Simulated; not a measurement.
A geometry optimisation was started from the structure below. RuH2, multiplicity 5.

```xyz
3

Ru    -0.0203     0.0023    -0.3025
H      1.7214    -0.0338     0.1134
H     -1.7011     0.0315     0.1891
```
Charge 0, spin multiplicity 5.

Problem. Describe the outcome of relaxing it with r2SCAN/def2-TZVP with def2 ECPs, unrestricted.

Solution. After 6 energy evaluations the energy has fallen by 2.63 kcal/mol and the intended bonds are there, in a shape that is bent, 141°. The end point (Cs): minimum.

Final distances Ru1–H2 1.670 Å, Ru1–H3 1.691 Å; angles at Ru1 141°.

At this level the state lies 15.5 kcal/mol above the end found at multiplicity 3. At the end point <S²> = 6.01. Spin–orbit coupling is left out, which matters for heavy atoms. Bonds are judged by distance (1.2 times the sum of covalent radii, 1.32 for bridging hydrogen, 1.5 where pieces are held stiffly; atoms across a flat four-ring of two O, N, S or halogen bridges, and doubly bridged s-block atoms, are not joined).
